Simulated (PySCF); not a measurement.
Ionisation energy of Sg⁸⁸⁺ by level of theory

Sg⁸⁸⁺ [Ar] (1S) → Sg⁸⁹⁺ [Ne] 3s2 3p5 (2P), as a difference of total energies. Calculation: PySCF 2.14, in an even-tempered Gaussian basis (16 s from 36 bohr⁻², ratio 2.5; 10 p from 46 bohr⁻², ratio 2.5; 4 d from 180 bohr⁻², ratio 2.7; 4 f from 270 bohr⁻², ratio 2.7); no relativity, point nucleus. Correlated levels: outer shells: 1s2 frozen; virtual orbitals above 40 to 60 times the deepest correlated orbital energy dropped. The calculations carry no spin-orbit coupling.

```json
{"method": "UHF", "ionisation energy (eV)": "13121.1"}
{"method": "MP2 (outer shells)", "ionisation energy (eV)": "13121.9"}
{"method": "SCS-MP2 (outer shells)", "ionisation energy (eV)": "13121.8"}
{"method": "CCSD (outer shells)", "ionisation energy (eV)": "13121.8"}
{"method": "CCSD(T) (outer shells)", "ionisation energy (eV)": "13121.8"}
```

A first-order spin-orbit estimate (lowest level to lowest level, LS coupling) adds -298.9 eV.

All relativistic terms are absent from these numbers, so their closeness to the reference says little about the methods.

For comparison: 13600 ± 300 eV (theoretical estimate listed by NIST; NIST Atomic Spectra Database, ionization energies).
